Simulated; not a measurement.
One reagent, a row of partners

Four-centre ligand exchange: CH₆OSi ([CH3][O][SiH3]) meets different reagents, and the same bond of it breaks. Each row is one chosen step, not always the lowest open to these reactants.

Gas-phase electronic energies, without zero-point energy, by CCSD(T) at an estimated basis limit (MP2 extrapolated from triple and quadruple zeta, plus CCSD(T) − MP2 in triple zeta); the program, def2-TZVPP and QZVPP, frozen cores, on PBE0-D4/def2-TZVP structures. Extrapolation: Hartree–Fock as exp(−7.88 √X), correlation as X^−2.97. All energies, in kcal/mol, count from the separated reactants, without counterpoise correction; the start and end structures are the complexes reached by relaxing down from the saddle, and deeper ones may exist. Brackets give SMILES, or, where every atom is bracketed, only which atoms are joined. Steps whose reference was doubtful or whose search ended elsewhere are left out.

| reactants | products | broken | formed | start structure | saddle | end structure | saddle by PBE-D4/TZ |
| --- | --- | --- | --- | --- | --- | --- | --- |
| CH₆OSi ([CH3][O][SiH3]) + HF | CH₅FOSi ([CH3][O][SiH2][F]) + H₂ | F–H, H–Si | F–Si, H–H | -2.29 | ? | -33.01 | 18.85 |
| CH₆OSi ([CH3][O][SiH3]) + NH₃ | CH₇NOSi ([CH3][O][SiH2][NH2]) + H₂ | H–N, H–Si | H–H, N–Si | -3.87 | 39.83 | -11.92 | 29.90 |
| CH₆OSi ([CH3][O][SiH3]) + H₂S | CH₆OSSi ([CH3][O][SiH2][SH]) + H₂ | H–S, H–Si | H–H, S–Si | -1.93 | 43.12 | -11.67 | 31.22 |

(1) What is the height of the saddle for CH₆OSi ([CH3][O][SiH3]) + HF? (To be estimated.)

(2) How do the PBE-D4 saddles lie against the coupled-cluster estimate?

T1 diagnostic: at most 0.013.

For scale, one of the runs: CCSD(T)/def2-TZVPP, 261 basis functions, launched by `dft run in.yaml --threads 4 --pin off --events-out ev --progress --plain --max-ram 9574MiB`. The run took 2.6 min on 4 CPU threads of an Arm Neoverse V2 (shared host), with 6.2 GiB of host memory at its peak.

Results:

(1) Computed: 28.48 kcal/mol relative to the separated reactants, the lowest of the series; above its start structure the barrier is 28.48 − (-2.29) ≈ 30.77 kcal/mol.

(2) All lower, by 9.64 to 11.90 kcal/mol.
